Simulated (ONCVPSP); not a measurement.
# thorium (Th): excitation energies, all-electron against ONCV

- Element: thorium (Th)
- Generator: ONCVPSP 4.0.1
- Type: optimised norm-conserving Vanderbilt (ONCV)
- Functional: PBE
- Relativity: scalar-relativistic
- Frozen core: [Xe] 4f14 5d10
- Valence charge: 12
- Reference configuration: 6s2 6p6 6d2 7s1.5 (charge +0.5)
- Partial waves: 6s+7s: rc 2.70 bohr, ncon 5, nbas 10, qcut 5.8 1/bohr, 2 projectors; 6p: rc 3.15 bohr, ncon 3, nbas 7, qcut 5.5 1/bohr, 2 projectors, debl 1.5 Ha; 6d: rc 3.15 bohr, ncon 3, nbas 6, qcut 2.9 1/bohr, 1 projector; f scattering state at 0.34 Ha: rc 2.95 bohr, ncon 4, nbas 7, qcut 3.7 1/bohr, 2 projectors, debl 1.8 Ha
- Local potential: polynomial inside 2.25 bohr (lpopt 5, dvloc0 3 Ha)
- Core correction: Teter function fitted to the true core (icmod 2), fcfact 0.65

In the p channel the program set the typed energies aside and used -0.963, 0.050 Ha. In the f channel the program set the typed energies aside and used -0.245, 1.555 Ha.

Energies are relative to the spin-unpolarised reference configuration 6s2 6p6 6d2 7s1.5; without spin polarisation the order of configurations can differ from experiment.

**Question.** Give the all-electron excitation energy and the error of the potential for: 6s2 6p6 6d2 7s2; 6s2 6p6 6d2 7s1; 6s2 6p6 6d2 7s0; 6s2 6p6 6d2 7s0 7p1.

**Answer.**

```
valence configuration  charge  ΔE all-electron (eV)  error AE − PS (meV)
      6s2 6p6 6d2 7s2       0                -2.812                 +0.8
      6s2 6p6 6d2 7s1      +1                 4.074                 -1.6
      6s2 6p6 6d2 7s0      +2                16.257                 -8.3
  6s2 6p6 6d2 7s0 7p1      +1                 8.088                 -3.0
```

Time and hardware: the ONCVPSP run behind this took 4.4 s (wall time) on one thread (processor not recorded).
